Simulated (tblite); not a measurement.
Input of a run (GFN2-xTB geometry optimisation, gas phase (tblite 0.8.0)), started from a force field or distance geometry:
```
{"job": {"kind": "relax", "xc": "GFN2-xTB", "basis": "xTB"}, "charge": 1, "multiplicity": 1}
C      3.908200    -0.264100    -0.523300
C      2.786500     0.752800    -0.310300
P      1.516200     0.135800     0.779100
C      0.093600     1.236900     0.543300
C     -0.726500    -0.111400     0.490300
C     -2.050400    -0.034300    -0.300200
C     -2.652600    -1.426400    -0.439200
C     -3.019100     0.899100     0.424400
C      0.439100    -0.898100    -0.228900
H      3.500900    -1.171200    -0.982800
H      4.674000     0.150900    -1.172700
H      4.351800    -0.549500     0.432500
H      2.361000     1.037800    -1.257700
H      3.219100     1.653500     0.143100
H      1.719700    -0.297900     2.099000
H      0.090300     1.814400    -0.361800
H     -0.154200     1.887000     1.393700
H     -0.913800    -0.516700     1.492400
H     -1.860400     0.369000    -1.296400
H     -3.601400    -1.386800    -0.966600
H     -1.989700    -2.089800    -0.987300
H     -2.834400    -1.881500     0.546300
H     -2.622200     1.920500     0.497000
H     -3.986200     0.935600    -0.115400
H     -3.222100     0.556200     1.444900
H      0.451400    -1.969500    -0.021700
H      0.501600    -0.726100    -1.309600
```

Output (eV, eV/Å):
```
step      E/eV     max force
  0    -772.33373    2.465
  1    -772.53495    0.808
  2    -772.63029    0.802
  3    -772.72110    0.655
  4    -772.75186    0.441
  5    -772.78007    0.475
  6    -772.80076    0.382
  7    -772.82443    0.463
  8    -772.84620    0.451
  9    -772.86864    0.361
 10    -772.88822    0.376
 11    -772.90458    0.298
 12    -772.91663    0.225
 13    -772.92531    0.199
 14    -772.93248    0.181
 15    -772.93930    0.194
 16    -772.94671    0.210
 17    -772.95460    0.230
 18    -772.96115    0.172
 19    -772.96559    0.136
 20    -772.96885    0.126
 21    -772.97141    0.113
 22    -772.97322    0.088
 23    -772.97455    0.080
 24    -772.97574    0.078
 25    -772.97693    0.069
 26    -772.97796    0.066
 27    -772.97873    0.050
 28    -772.97931    0.056
 29    -772.97976    0.052
 30    -772.98010    0.039
 31    -772.98039    0.034
 32    -772.98069    0.041
 33    -772.98099    0.042
 34    -772.98126    0.033
 35    -772.98149    0.030
 36    -772.98177    0.041
 37    -772.98217    0.052
 38    -772.98266    0.056
 39    -772.98311    0.048
 40    -772.98349    0.044
 41    -772.98391    0.051
 42    -772.98441    0.055
 43    -772.98490    0.050
 44    -772.98526    0.033
 45    -772.98550    0.030
 46    -772.98570    0.034
 47    -772.98591    0.030
 48    -772.98610    0.025
 49    -772.98624    0.024
 50    -772.98636    0.031
 51    -772.98647    0.028
 52    -772.98656    0.022
 53    -772.98663    0.019
 54    -772.98671    0.025
 55    -772.98679    0.028
 56    -772.98686    0.023
 57    -772.98691    0.018
 58    -772.98694    0.012
 59    -772.98698    0.014
 60    -772.98702    0.014
 61    -772.98706    0.014
 62    -772.98709    0.014
 63    -772.98712    0.013
 64    -772.98715    0.013
 65    -772.98719    0.013
 66    -772.98723    0.011
 67    -772.98727    0.010
 68    -772.98730    0.010
 69    -772.98734    0.015
 70    -772.98739    0.017
 71    -772.98745    0.017
 72    -772.98751    0.017
 73    -772.98758    0.016
 74    -772.98769    0.020
 75    -772.98781    0.022
 76    -772.98792    0.018
 77    -772.98800    0.019
 78    -772.98808    0.024
 79    -772.98819    0.028
 80    -772.98835    0.029
 81    -772.98850    0.023
 82    -772.98862    0.020
 83    -772.98871    0.017
 84    -772.98878    0.018
 85    -772.98884    0.015
 86    -772.98888    0.010
 87    -772.98890    0.011
 88    -772.98892    0.010
```

Problem. Summarise the run.

Solution. The energy falls by 63.2 kJ/mol over 88 L-BFGS steps, the largest force on an atom goes from 2.47 to 0.010 eV/Å, and the atoms move by 0.202 Å rms after alignment. The bond that changes most is C2–P3 (sp3 carbon bound to phosphorus to phosphonium phosphorus), which lengthens by 0.035 Å. Bonds longer at the end by more than 0.005 Å: 5 of 27; shorter: 11. Among the angles that change most is C2–P3–C4, from 105.6° to 122.4°. Among the dihedrals that turn most is C4–C5–C9–P3, from 35° to 18°. The energy never rose by more than 1e-5 eV on the way. The first step brought 31 % of the lowering.

Problem. What are the final bond lengths?

Solution. C1–C2 1.528 Å, C2–P3 1.819 Å, P3–C4 1.820 Å, C4–C5 1.558 Å, C5–C6 1.528 Å, C6–C7 1.528 Å, C6–C8 1.528 Å, C5–C9 1.559 Å, P3–C9 1.820 Å, C1–H10 1.088 Å, C1–H11 1.087 Å, C1–H12 1.089 Å, C2–H13 1.095 Å, C2–H14 1.094 Å, P3–H15 1.382 Å, C4–H16 1.092 Å, C4–H17 1.088 Å, C5–H18 1.092 Å, C6–H19 1.096 Å, C7–H20 1.086 Å, C7–H21 1.087 Å, C7–H22 1.087 Å, C8–H23 1.087 Å, C8–H24 1.086 Å, C8–H25 1.087 Å, C9–H26 1.088 Å, C9–H27 1.093 Å. Numbering counts from 1 in the input's order; the species is `CC[P@H+]1C[C@@H](C(C)C)C1`.

On one thread, Arm Neoverse V1 (aarch64), no GPU, shared host, this took 0.89 s.

Its GFN2-xTB frequencies are all real (lowest 43 cm⁻¹).

One conformer stands for the species.

These are computed values.
